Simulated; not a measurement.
The numbers below are computed, except where a source is named.
Problem. Coherent X-ray form factor from a spherical all-electron density. Level of theory: scalar-relativistic Kohn-Sham, exchange-only PBE, spin-unpolarised, spherical densities, finite nucleus; Fermi nuclear charge, rms radius of each element as measured or else 0.836 A^(1/3) + 0.57 fm (a radial shooting solver on a logarithmic mesh with Libxc functionals).

sin(theta)/lambda (1/angstrom)  f0 (electrons)
0.05                                    83.392
0.1                                     81.648
0.15                                    78.986
0.2                                     75.702
0.25                                    72.100
0.3                                     68.432
0.4                                     61.515
0.5                                     55.501
0.6                                     50.319
0.8                                     41.850
1                                       35.360
1.25                                    29.150
1.5                                     24.259
2                                       17.613

The species is in the configuration that NIST lists as its ground one. Which atom or ion scatters so?

Solution. The uranium ion U8+, [Hg] 6p4. Extrapolating in s^2 from the first two rows gives f0(0) = 84.0, near the electron count 84; among species with that count, the fall with angle is slower the higher Z, and the table is that of Z = 92.

Run time: the calculation behind this took 0.16 s (wall time) on one thread (processor not recorded).
